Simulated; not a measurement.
All-electron atom: Pa in [Rn] 5f2 6d0.5 7s2 7p0.5 (fractional occupations, a model configuration).

Method: Dirac Kohn-Sham, PBE, spin-unpolarised, spherical densities, finite nucleus; open shells are shared between the two j in proportion to 2j + 1; Fermi nuclear charge, rms radius 5.6995 fm; computed with a radial shooting solver on a logarithmic mesh with Libxc functionals.

Energy parts (eV):
total: -742499.87
kinetic: 902878.09
electron-nucleus: -1910167.74
Hartree: 277547.10
exchange-correlation: -12757.33

Orbitals (lengths in bohr, moments of r in powers of bohr):
orbital      occ.  eigenvalue (eV)       <r^4>      <r^2>
1s1/2           2        -112630.0   2.080e-07  0.0002703
2s1/2           2        -20950.02  0.00002838   0.003988
2p1/2           2        -20213.67  0.00001626   0.002751
2p3/2           4        -16588.72  0.00003017   0.003918
3s1/2           2        -5268.690    0.001010    0.02579
3p1/2           2        -4929.628   0.0008572    0.02317
3p3/2           4        -4096.924    0.001346    0.02931
3d3/2           4        -3550.517   0.0008546    0.02203
3d5/2           6        -3380.537   0.0009730    0.02367
4s1/2           2        -1332.822     0.02065     0.1200
4p1/2           2        -1179.729     0.02107     0.1198
4p3/2           4        -963.8959     0.03182     0.1476
4d3/2           4        -717.4692     0.03370     0.1476
4d5/2           6        -677.6413     0.03781     0.1566
4f5/2           6        -354.1315     0.04148     0.1518
4f7/2           8        -343.8654     0.04389     0.1563
5s1/2           2        -293.9745      0.3822     0.5217
5p1/2           2        -235.0192      0.4630     0.5689
5p3/2           4        -184.8280      0.7061     0.7021
5d3/2           4         -98.2191       1.237     0.9031
5d5/2           6         -90.8150       1.406     0.9617
6s1/2           2         -46.5220       9.363      2.554
6p1/2           2         -29.6461       15.44      3.224
6p3/2           4         -21.4532       26.41      4.188
7s1/2           2          -4.7635       524.6      18.52
5f5/2    0.857143          -3.7666       25.19      3.121
6d3/2         0.2          -3.4659       244.2      11.38
5f7/2     1.14286          -3.0600       31.36      3.396
6d5/2         0.3          -2.9633       315.4      12.86
7p1/2    0.166667          -2.0459        1641      31.72
7p3/2    0.333333          -1.4285        3048      43.06

The highest occupied level is 7p3/2 at -1.428 eV. Summed over all electrons, <r^2> = 117.3 bohr^2, which gives a Langevin (diamagnetic) susceptibility term of -92.9 x 10^-6 cm^3/mol.

Cost: the run behind this needed 0.21 s of wall time on one thread (processor not recorded).
